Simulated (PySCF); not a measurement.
iodine monochloride (ClI), singlet, geometry from GFN2-xTB (core potentials on I).

Here is a job for PySCF.
```python
from pyscf import gto, scf, dft

mol = gto.Mole()
mol.atom = '''
    Cl   -0.00000000   -0.00000000   -1.74625450
    I     0.00000000    0.00000000    0.56011937
'''
mol.basis = 'def2-tzvp'
mol.ecp = {'I': 'def2-tzvp'}
mol.verbose = 4
mol.build()

mf = dft.RKS(mol)
mf.xc = 'pbe0'
mf.kernel()
```

Problem. What does this run give for the HOMO energy, number of basis functions, nuclear repulsion energy, total energy?

Solution. 
```
Property                         Result
-------------------------  ------------
HOMO energy                    -7.79 eV
number of basis functions            87
nuclear repulsion energy     97.5125 Eh
total energy               -757.7787 Eh
```
